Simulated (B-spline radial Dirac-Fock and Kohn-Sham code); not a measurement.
**X-ray scattering factor of Pr¹¹⁺**

System: Pr¹¹⁺ in the configuration 1s2 2s2 2p6 3s2 3p6 3d10 4s2 4p6 4d10 5s2.

Method: Dirac-Fock densities. Computed with a radial B-spline solver. f₀ is the Fourier transform of the spherical electron density, S the Waller-Hartree incoherent function, and s = sin θ/λ.

```
s (Å⁻¹)      f₀       S
      0  48.000   0.000
   0.03  47.904   0.108
   0.04  47.830   0.190
   0.05  47.736   0.295
   0.07  47.485   0.569
   0.09  47.156   0.920
   0.11  46.751   1.338
   0.14  46.015   2.062
   0.18  44.819   3.150
   0.24  42.668   4.884
   0.31  39.824   6.875
   0.39  36.429   9.042
    0.5  31.964  11.888
   0.65  26.796  15.475
   0.83  22.201  19.286
   1.07  18.271  23.745
   1.38  15.107  28.122
   1.77  11.899  31.809
   2.27   8.504  35.176
   2.92   6.003  38.336
   3.75   4.693  41.099
   4.82   3.613  43.397
    6.2   2.450  45.092
```

f₀ starts at the number of electrons, 48, and has fallen to half at s ≈ 0.76 Å⁻¹. The sum of ⟨r²⟩ over the electrons is 14.44 bohr².
